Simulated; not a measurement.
Program: an electronic-structure code. Geometries: PBE0-D4/def2-TZVP. ΔE: electronic, gas phase. CBS: MP2 limit from def2 TZ/QZ plus the TZ coupled-cluster correction, frozen cores. DFT in def2-TZVPP. One conformer a species, not always the lowest.

Reaction (redistribution): `C[SiH2]C(F)(F)Cl` + `C[NH][Al]([Cl])[Cl]` → `FC(F)([SiH3])Cl` + `C[N](C)[Al]([Cl])[Cl]`

```json
{"level": "PBE-D4", "ΔE (kJ/mol)": "74.7", "difference from CCSD(T)/CBS": "-2.7"}
{"level": "r2SCAN-D4", "ΔE (kJ/mol)": "79.8", "difference from CCSD(T)/CBS": "2.4"}
{"level": "PBE0-D4", "ΔE (kJ/mol)": "77.0", "difference from CCSD(T)/CBS": "-0.4"}
{"level": "ωB97X-V", "ΔE (kJ/mol)": "75.3", "difference from CCSD(T)/CBS": "-2.1"}
{"level": "B2PLYP", "ΔE (kJ/mol)": "77.1", "difference from CCSD(T)/CBS": "-0.3"}
{"level": "PBE", "ΔE (kJ/mol)": "76.5", "difference from CCSD(T)/CBS": "-0.9"}
{"level": "r2SCAN", "ΔE (kJ/mol)": "80.2", "difference from CCSD(T)/CBS": "2.8"}
{"level": "CCSD/def2-TZVPP", "ΔE (kJ/mol)": "75.7", "difference from CCSD(T)/CBS": "-1.7"}
{"level": "CCSD(T)/def2-TZVPP", "ΔE (kJ/mol)": "74.4", "difference from CCSD(T)/CBS": "-3.0"}
{"level": "CCSD/CBS(def2)", "ΔE (kJ/mol)": "78.7", "difference from CCSD(T)/CBS": "1.3"}
{"level": "CCSD(T)/CBS", "ΔE (kJ/mol)": "77.4", "difference from CCSD(T)/CBS": "0"}
```

Largest T1 diagnostic among the species: 0.012.

The D4 term adds −3.0 kJ/mol with B3LYP and −1.6 kJ/mol with PBE0; it sums over pairs of atoms, weighted by their polarisabilities, and B3LYP, whose exchange is more repulsive, gets the larger term.

CCSD(T)/CBS has its own doubt, a few kJ/mol and more with outer-core shells, so smaller differences from it don't rank the levels.

B3LYP here is the variant with VWN-RPA as its local correlation; programs differ in this.

Wall times of runs on species here (8 to 12 atoms): PBE-D4/def2-TZVPP single point (4 runs), 1.9 to 2.9 s each; PBE0-D4/def2-TZVPP single point (4 runs), 2.5 to 3.7 s each; r2SCAN-D4/def2-TZVPP single point (4 runs), 3.6 to 5 s each; PBE0-D4/def2-TZVP relaxation (4 runs), 19 to 28 s each; CCSD(T)/def2-TZVPP single point (4 runs), 89 s to 4.4 min each; PBE0-D4/def2-TZVP vibrational analysis (3 runs), 1.8 to 3.2 min each. They ran on 4 threads of various AMD EPYC, Arm Neoverse and Intel Xeon processors. The hosts were shared, so the times are rough. The program was a development build.
